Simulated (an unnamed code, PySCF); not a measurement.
PySCF was given this input:
```python
from pyscf import gto, scf, dft

mol = gto.Mole()
mol.atom = '''
    C    -0.53608428    1.59741379   -1.87181813
    Si   -0.11736644    0.93842841   -0.19522785
    O    -1.02666715   -0.32203766    0.28778781
    C    -2.41092301   -0.38594724    0.47464053
    C    -2.77010341   -1.68109296    1.18858523
    O     1.39656078    0.40061828   -0.35698788
    C     2.18225323   -0.31463439    0.55532344
    C     3.41189024   -0.86119726   -0.15467503
    H    -1.55459834    1.74297786   -2.18475740
    H     0.20253785    1.99901246   -2.53971618
    H    -0.21631307    1.97910820    0.84676853
    H    -2.74746741    0.47723964    1.06235511
    H    -2.90876859   -0.34147202   -0.50223419
    H    -2.43112153   -2.53190431    0.60340964
    H    -2.28593384   -1.71538195    2.16122715
    H    -3.84634796   -1.74637247    1.32358646
    H     1.59647846   -1.13416246    0.98600211
    H     2.48284490    0.35561608    1.37104260
    H     3.98671879   -0.04329834   -0.58115987
    H     3.10858626   -1.52598692   -0.95896810
    H     4.03516911   -1.40927045    0.54689807
'''
mol.basis = 'sto-3g'
mol.spin = 1
mol.verbose = 4
mol.build()

mf = dft.UKS(mol)
mf.xc = 'b3lyp'
mf.grids.atom_grid = (99, 590)
mf.grids.prune = None
mf.kernel()
```

### Question
Give the equivalent unnamed-code input.

### Answer
One answer among several that fit: 
Unnamed-code input:
```yaml
crystal:
  periodic: [false, false, false]
  atoms:
    - {symbol: C, position_ang: [-0.53608428, 1.59741379, -1.87181813]}
    - {symbol: Si, position_ang: [-0.11736644, 0.93842841, -0.19522785]}
    - {symbol: O, position_ang: [-1.02666715, -0.32203766, 0.28778781]}
    - {symbol: C, position_ang: [-2.41092301, -0.38594724, 0.47464053]}
    - {symbol: C, position_ang: [-2.77010341, -1.68109296, 1.18858523]}
    - {symbol: O, position_ang: [1.39656078, 0.40061828, -0.35698788]}
    - {symbol: C, position_ang: [2.18225323, -0.31463439, 0.55532344]}
    - {symbol: C, position_ang: [3.41189024, -0.86119726, -0.15467503]}
    - {symbol: H, position_ang: [-1.55459834, 1.74297786, -2.18475740]}
    - {symbol: H, position_ang: [0.20253785, 1.99901246, -2.53971618]}
    - {symbol: H, position_ang: [-0.21631307, 1.97910820, 0.84676853]}
    - {symbol: H, position_ang: [-2.74746741, 0.47723964, 1.06235511]}
    - {symbol: H, position_ang: [-2.90876859, -0.34147202, -0.50223419]}
    - {symbol: H, position_ang: [-2.43112153, -2.53190431, 0.60340964]}
    - {symbol: H, position_ang: [-2.28593384, -1.71538195, 2.16122715]}
    - {symbol: H, position_ang: [-3.84634796, -1.74637247, 1.32358646]}
    - {symbol: H, position_ang: [1.59647846, -1.13416246, 0.98600211]}
    - {symbol: H, position_ang: [2.48284490, 0.35561608, 1.37104260]}
    - {symbol: H, position_ang: [3.98671879, -0.04329834, -0.58115987]}
    - {symbol: H, position_ang: [3.10858626, -1.52598692, -0.95896810]}
    - {symbol: H, position_ang: [4.03516911, -1.40927045, 0.54689807]}
basis:
  gaussian:
    orbitals: STO-3G
hamiltonian:
  xc: b3lyp
magnetization: {spin_polarized: true, initial_magnetization: 1}
accuracy: high
```

Both were run: PySCF gave -630.447761 Eh and the unnamed code -630.447761 Eh, 0.000 mEh apart.
